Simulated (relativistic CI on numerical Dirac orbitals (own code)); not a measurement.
**One change at a time: Fl⁸¹⁺**

Base calculation: Dirac-Coulomb-Breit CI, KLI orbitals optimised for each configuration, model QED, unscaled Slater integrals.

Configurations in the expansion (outside the closed core [Ar] 3d10): 4s²4p³, 4s²4p²4d, 4s4p⁴, 4s²4p4d², 4s²4p²4f, 4p⁵, 4s4p³4d, 4s²4p4f², 4s4p³4f, 4s²4p4d4f, 4p³4d², 4s4p²4d², 4p³4f², 4p⁴4d, 4s4p²4d4f, 4p⁴4f. Levels of other configurations are missing.

Variants: (1) P86 correlation estimate; (2) only the first 3 configurations. Shifts of the energy above 4s²4p³ ²P°3/2, in eV, for the lowest level and the first level of each name with at least 55 % of one term (blank where a level changes its place among those of its configuration and J or its character, or is not in the variant):

```
          Level     Base   Δ(1)   Δ(2)
  4s²4p³ ²P°3/2     0.00   0.00   0.00
  4s²4p³ ⁴S°3/2  1046.05   0.00  +0.79
  4s²4p³ ²D°5/2  1054.97   0.00  +1.14
  4s²4p³ ²P°1/2  1068.03   0.00  +1.96
    4s4p⁴ ⁴P5/2  1265.14  +0.04  -0.84
    4s4p⁴ ²S1/2  1293.92  +0.04  +0.14
 4s²4p²4d ⁴D1/2  1352.19  +0.21  -0.19
 4s²4p²4d ²G7/2  1360.10  +0.22  -0.22
 4s²4p²4d ²G9/2  1545.58  +0.22  -0.39
 4s²4p²4d ²F7/2  1572.91  +0.22  +0.57
4s²4p²4f ⁴F°3/2  1881.98  -0.06       
4s²4p²4f ²P°1/2  1902.52  -0.07
```

At this charge energies of transitions that change n are usually good to better than 1 %, and those within a shell (Δn = 0) to a few per cent.

Ionisation energy from the two ground configurations alone: base 6910.93 eV; P86 correlation estimate 6912.52 eV.

LS names give the leading component of a level, which can be under half, so a name can repeat, a term be missing and a line seem to break the LS rules.

Timing: 3 timed runs behind this needed 0.13 to 1.7 s of wall time each, on one thread (processor not recorded).
